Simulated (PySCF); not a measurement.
## Removing the step error of a finite difference

System: H2Cd (SMILES [CdH2]), singlet, geometry from GFN2-xTB (such geometries of metal compounds can be far from the true shape) (core potentials on Cd). Level: PySCF with CAMB3LYP/def2-SVPD, polarisability. Sums are taken with unrounded values, so a last digit can differ.

Second differences of the energy in a field along z gave a polarisability along z of 41.354 bohr³ at step 0.005 and 41.625 bohr³ at step 0.02 (atomic units).

Task: Extrapolate to zero step.

Result: The leading error of a symmetric difference goes as h², so A(h) = A0 + c h². Then c = (41.625 - (41.354))/(0.02² - 0.005²) = 723 (atomic units) and A0 = 41.354 - c × 0.005² = 41.336 bohr³. The analytic value from the same program and level is 41.336 bohr³: the smaller step missed it by 0.018, the extrapolation by 0.000.
